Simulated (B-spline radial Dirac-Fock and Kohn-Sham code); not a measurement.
Conversion-electron coefficients: Lr, 1280 keV

Z = 103 (lawrencium), transition energy 1280 keV. These are calculated numbers from a B-spline atomic structure program; the model is a Dirac-Hartree-Slater potential of the neutral atom with a Latter tail (no hole, which puts coefficients of high multipoles low close above an edge), finite nucleus with surface currents. Subshells that would emit electrons below 1 keV are left out, and so is internal pair formation.

| subshell | electron energy (keV) | E1 | E3 | E4 | M2 | M4 |
| --- | --- | --- | --- | --- | --- | --- |
| K | 1126.19 | 0.00308 | 0.0204 | 0.0364 | 0.0822 | 0.183 |
| L1 | 1249.85 | 0.000489 | 0.00471 | 0.0101 | 0.0175 | 0.0515 |
| L2 | 1250.71 | 7.45e-05 | 0.00359 | 0.0104 | 0.00340 | 0.0156 |
| L3 | 1257.61 | 2.15e-05 | 0.000216 | 0.000558 | 0.000154 | 0.00407 |
| M1 | 1272.09 | 0.000116 | 0.00120 | 0.00266 | 0.00437 | 0.0135 |
| M2 | 1272.51 | 2.01e-05 | 0.00101 | 0.00298 | 0.000952 | 0.00450 |
| M3 | 1274.15 | 6.21e-06 | 6.52e-05 | 0.000171 | 4.67e-05 | 0.00131 |
| M4 | 1274.81 | 5.78e-08 | 1.04e-06 | 6.90e-06 | 7.80e-07 | 3.05e-05 |
| M5 | 1275.12 | 9.68e-08 | 4.59e-07 | 1.49e-06 | 1.49e-07 | 3.75e-06 |
| total |  | 0.00386 | 0.0320 | 0.0655 | 0.111 | 0.281 |

Question: For a pure M2 transition, what fraction of decays emits a photon?

Answer: 1/(1 + α) = 0.900 with the total α = 0.111; the total includes the outer subshells that are not listed, and pair formation is not counted.
